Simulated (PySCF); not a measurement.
H6Al2O4, singlet, at the geometry of the source list, with bond 7-6 at 2.2 times its length. The energy, charges, dipole moment and HOMO asked for are those of the first, restricted solution (RKS), which is unstable towards a spin-broken one at this stretched bond.

The PySCF input:
```python
from pyscf import gto, scf, dft

mol = gto.Mole()
mol.atom = '''
    Al    1.266300   -0.061900   -0.022200
    Al   -1.271500    0.060800    0.027000
    H    -0.057300    1.227500    0.023900
    O     2.015800   -0.002900    1.430800
    H     2.377700    0.039300    2.300900
    O     1.953600    0.017400   -1.505100
    H     2.625480    0.058100   -3.469480
    H     0.053000   -1.223800   -0.006600
    O    -1.977700   -0.035400    1.499800
    H    -2.267600   -0.076500    2.397300
    O    -2.010000    0.016000   -1.432300
    H    -2.341300    0.003600   -2.315500
'''
mol.basis = 'sto-3g'
mol.charge = 0
mol.spin = 0
mol.verbose = 4
mol.build()

mf = dft.RKS(mol)
mf.xc = 'pbe0'
mf.kernel()
mo_i, mo_e, stable_i, stable_e = mf.stability(internal=True, external=True, return_status=True, nroots=6, tol=1e-6)
print('internally stable:', stable_i, ' externally stable:', stable_e)
if not stable_e:
    umf = mf.to_uhf() if not hasattr(mf, 'xc') else mf.to_uks()
    umf.scf_summary = {}
    umf.kernel(umf.make_rdm1(mo_e, umf.mo_occ))
```

Task: Estimate the Mulliken (on the basis functions themselves) charges in atom order that PBE0/STO-3G run with PySCF returns for this input.

Result: Al1 0.94, Al2 1.00, H3 -0.28, O4 -0.53, H5 0.22, O6 -0.40, H7 0.03, H8 -0.28, O9 -0.56, H10 0.20, O11 -0.56, H12 0.21

Task: Estimate the total energy that PBE0/STO-3G returns for this input.

Result: -778.5161 Eh (restricted solution; the unrestricted run that follows it ends lower, at -778.5331 Eh)

Task: Give the dipole moment at the level PBE0/STO-3G.

Result: 1.37 D

Task: Estimate the number of basis functions that PBE0/STO-3G returns for this input.

Result: 44

Task: What is the computed HOMO energy (PBE0/STO-3G)?

Result: -2.53 eV

Task: What is the computed nuclear repulsion energy (PBE0/STO-3G)?

Result: 357.1780 Eh

Task: Roughly what does it cost on one core?

Result: roughly 2.1 core-minutes.
